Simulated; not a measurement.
Reaction (substitution at a C–N bond): `NCS` + `N[SiH3]` → `[SiH3]NCS` + NH₃

Program: an electronic-structure code. Geometries: PBE0-D4/def2-TZVP. ΔE: electronic, gas phase. CCSD(T)/CBS adds triple-zeta CCSD(T) − MP2 to the extrapolated MP2 energy (def2 sets, frozen cores). This one scheme is used for every species. Functionals use def2-TZVPP. B3LYP here is the variant with VWN-RPA as its local correlation; programs differ in this. Each species was taken in one conformer, which may not be the lowest.

| level | ΔE (kJ/mol) |
| --- | --- |
| B3LYP-D4 | -11.2 |
| PBE | -5.8 |

What does CCSD(T)/CBS give? (Estimate.)

Computed: -8.7 kJ/mol. The listed levels differ from it by -2.5, 2.9 kJ/mol.

Largest T1 diagnostic among the species: 0.011.

In def2-TZVPP, CCSD(T) changes the Hartree–Fock value by −8.2 kJ/mol (the triples alone add −1.7 kJ/mol) and MP2 changes it by −9.2 kJ/mol. The D4 term adds −7.1 kJ/mol with B3LYP and −4.1 kJ/mol with PBE0; it sums over pairs of atoms, weighted by their polarisabilities, and B3LYP, whose exchange is more repulsive, gets the larger term.

CCSD(T)/CBS has its own doubt, a few kJ/mol and more with outer-core shells, so smaller differences from it don't rank the levels.

Wall times of runs on species here (4 to 11 atoms): PBE0-D4/def2-TZVPP single point (4 runs), 0.46 to 2.4 s each; PBE0-D4/def2-TZVP vibrational analysis (3 runs), 7.5 to 53 s each. They ran on 2 to 4 threads of AMD EPYC 7R13 or Arm Neoverse V2. The hosts were shared, so the times are rough. The program was a development build.
